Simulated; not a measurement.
The gradient vanishes at this geometry of SH4 (point group D4h).

```xyz
5

S      0.0000     0.0000     0.0000
H      1.3751     0.0000     0.0000
H      0.0000     1.3751     0.0000
H     -1.3751     0.0000     0.0000
H      0.0000    -1.3751     0.0000
```
Charge 0, spin multiplicity 1.

### Question
Is this stationary point a minimum or a saddle point for frozen-core MP2/def2-TZVP, restricted as run? Give the evidence from the Hessian.

### Answer
First-order saddle, 455i cm⁻¹. Harmonic wavenumbers (cm⁻¹): 455i, 1086, 1524, 1524, 1859, 2261 (the lowest ones). The lowest imaginary mode moves mainly H2, H3, H4, H5. Stepping along it and relaxing lowers the energy by 1.10 kcal/mol: the bonds are kept, in a shape that is four-coordinate with largest angles of 158° and 158° (that point against this one: sorted bond angles differing by up to 22°), and the point group is then C4v (minimum).
